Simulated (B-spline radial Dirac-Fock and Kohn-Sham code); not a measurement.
**Levels of muonic ¹⁷⁴Yb**

Nucleus: ¹⁷⁴Yb, uniformly charged sphere, rms radius 5.3108 fm (measured, Angeli and Marinova 2013).

Input file task.json (cfg lists n, l and occupation; rrms is the nuclear radius in fm):

```json
{"items": [{
  "Z": 70,
  "q": 0,
  "cfg": [[1, 0, 2], [2, 0, 2], [2, 1, 6], [3, 0, 2], [3, 1, 6], [3, 2, 10], [4, 0, 2], [4, 1, 6], [4, 2, 10], [4, 3, 14], [5, 0, 2], [5, 1, 6], [6, 0, 2]],
  "A": 174,
  "rrms": 5.3108,
  "do": "muonic",
  "nuclei": [[174, 173.938868, 5.3108, "measured", "sphere"]]
}]}
```

Command: `python xray2_run.py task.json out`

Model: the Dirac equation of a negative muon with reduced mass in the field of a spherical finite nucleus, with the Uehling potential to all orders; nuclear polarisation, deformation, hyperfine structure, self-energy, higher-order vacuum polarisation, relativistic recoil and electron screening are left out. Program: a radial finite-basis atomic code. For strongly deformed nuclei the low levels mix with nuclear rotations, which this model lacks.

```tsv
level	binding (keV)	point nucleus, no QED (keV)	vacuum polarisation (keV)	⟨r⟩ (fm)
1s1/2	8455	14820	54.544	8.8
2s1/2	2738	3771	14.312	27.4
2p1/2	3546	3771	23.088	17.7
2p3/2	3424	3502	21.303	18.5
3s1/2	1321	1645	5.345	57.0
3p1/2	1569	1645	7.500	44.5
3p3/2	1537	1565	7.115	45.5
3d3/2	1571	1565	6.827	37.0
3d5/2	1548	1542	6.491	37.8
4d3/2	881.5	879.2	2.914	74.6
4d5/2	871.9	869.3	2.785	75.6
4f5/2	871.7	869.3	2.399	64.6
4f7/2	866.9	864.5	2.347	65.2
```

Task: By how much does the finite nuclear size lower the 1s binding energy?

Result: By 6415 keV, 43.30 % of the point-nucleus value (point value plus vacuum polarisation less the binding energy). The 1s orbit has ⟨r⟩ = 8.8 fm.

Values without a named source are computed, but for edge energies of neutral atoms, which are taken from tables.
